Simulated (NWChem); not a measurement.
```tsv
	SMILES	formula	geometry optimised at
A	ClC(Br)(Br)Br	CBr3Cl	PBE0/def2-SVP
B	Br[SiH2]Br	SiH2Br2	PBE0/def2-SVP
C	FS(F)(F)F	SF4	PBE0/def2-SVP
D	C[SiH](C)C	C3H10Si	PBE0/def2-SVP
```

Question: Rank by dipole moment, lowest first, as NWChem gives it at M06-2X/def2-TZVPD.

Answer: A (0.09 D), D (0.50 D), C (0.86 D), B (1.22 D)
